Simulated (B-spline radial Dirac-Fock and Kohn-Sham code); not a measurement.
**Radiative decay of the 3d5/2 hole in Cm⁶⁺**

System: Cm⁶⁺ in the configuration [Rn] 5f4, inside a Watson sphere of charge -6 and radius 3 Å (a model of the Madelung potential; inside it an electron's potential energy is raised by 28.8 eV).

Model: independent-particle rates on relativistic LDA orbitals of the hole state (multipoles up to L = 3, Coulomb Auger matrix elements, transition energies from Dirac-Fock). Program: a radial B-spline solver.

| line | multipole | energy (eV) | width (meV) | share (%) |
| --- | --- | --- | --- | --- |
| Mζ1 | E1 | 2799.1 | 5.79 | 2.64 |
| Mα2 | E1 | 3524.5 | 9.92 | 4.53 |
| Mα1 | E1 | 3538.5 | 194 | 88.7 |
| M5-O3 | E1 | 3773.6 | 1.41 | 0.644 |
| M5-P3 | E1 | 4012.2 | 0.300 | 0.137 |
| M5-O6 | E1 | 4019.1 | 0.350 | 0.159 |
| M5-O7 | E1 | 4020.7 | 6.89 | 3.14 |

The listed lines hold 100.0 % of the radiative rate. The radiative width is 0.219 eV in the length form and 0.220 eV in the velocity form; the two differ because the transition energies are not eigenvalue differences of the potential that gave the orbitals.

Values without a named source are computed, but for edge energies of neutral atoms, which are taken from tables.
